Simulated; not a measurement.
Reactions of GaGeH5 (`[GaH2][GeH3]`).

Gas-phase electronic energies from the program, PBE0-D4/def2-TZVP geometries. CCSD(T)/CBS is the MP2 limit (def2-TZVPP, def2-QZVPP) plus CCSD(T) − MP2 in def2-TZVPP, frozen cores. This one scheme is used for every species. def2 core potentials past Kr. For Ga, Ge, Te outer-core shells are correlated without core-valence functions, which leaves a few kJ/mol of doubt a bond. Scalar relativity is left out up to krypton. One conformer a species, not always the lowest. Close contacts that the SMILES don't draw, and that count in the energies: Ga···O 2.21 Å in `OB[NH][GaH2]`.

| reaction | CCSD/CBS(def2) (kJ/mol) | CCSD(T)/CBS(def2) (kJ/mol) |
| --- | --- | --- |
| `[GaH2][GeH3]` + `NB1CS1` → `[GaH2][NH]B1CS1` + GeH₄ | -21 | -23 |
| `[GaH2][GeH3]` + H–F → `[F][GaH2]` + GeH₄ | -60 | -59 |
| `[GaH2][GeH3]` + PH₃ → `[PH2][GaH2]` + GeH₄ | -13 | -14 |
| `[GaH2][GeH3]` + `OC[TeH]` → `OC[Te][GeH3]` + `[GaH3]` | -23 | -24 |
| `[GaH2][GeH3]` + `C=C[SiH2]S` → `C=C[SiH2][S][GeH3]` + `[GaH3]` | -9 | -12 |
| `[GaH2][GeH3]` + `N#CO` → `N#C[O][GaH2]` + GeH₄ | -68 | -69 |
| `[GaH2][GeH3]` + `NBO` → `OB[NH][GaH2]` + GeH₄ | -3 | -6 |
| `[GaH2][GeH3]` + `FC1CC1` → `F[C@H]1C[C@@H]1[GeH3]` + `[GaH3]` | 52 | 50 |
| `[GaH2][GeH3]` + `O[SiH3]` → `[SiH3][O][GaH2]` + GeH₄ | -50 | -51 |
| `[GaH2][GeH3]` + `O[SiH](O)F` → `O[SiH](F)[O][GeH3]` + `[GaH3]` | 1 | 2 |

Largest T1 diagnostic: 0.015, for `N#C[O][GaH2]`.

Wall times of runs on species here: PBE0-D4/def2-TZVP vibrational analysis (21 runs), 1.2 s to 3.6 min each. They ran on 2 to 4 threads of various AMD EPYC, Arm Neoverse and Intel Xeon processors (where recorded), plus one NVIDIA H100 GPU for 2 of the runs. Some shared hosts and GPUs; development build.
